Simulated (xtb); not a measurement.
xtb input:

```bash
xtb mol.xyz --gfn 2 --sp --chrg 0 --uhf 1
```
mol.xyz:
```
17

C      3.09989660     0.13785086    -0.06569247
C      1.77203523    -0.42361974     0.43360219
C      0.56033676     0.24159892    -0.21484918
C     -0.77176404    -0.31428834     0.28013825
C     -1.97041679     0.37219864    -0.36539470
O     -3.19753990    -0.09119189     0.00025006
H      3.20289654     0.00278646    -1.14511131
H      3.94732311    -0.35550712     0.41338313
H      3.17703108     1.20793982     0.14156404
H      1.70755933    -0.30411073     1.51977759
H      1.73370318    -1.50098511     0.24395276
H      0.62472991     0.12275533    -1.30287064
H      0.59993779     1.32077606    -0.02627939
H     -0.84732219    -0.19454139     1.36486267
H     -0.83392455    -1.38706645     0.07763929
H     -1.93290451     0.26542618    -1.47037457
H     -1.93923696     1.46961980    -0.22536861
```

Question: Predict the final energy.

Answer: -20.28569 Eh (GFN2-xTB).
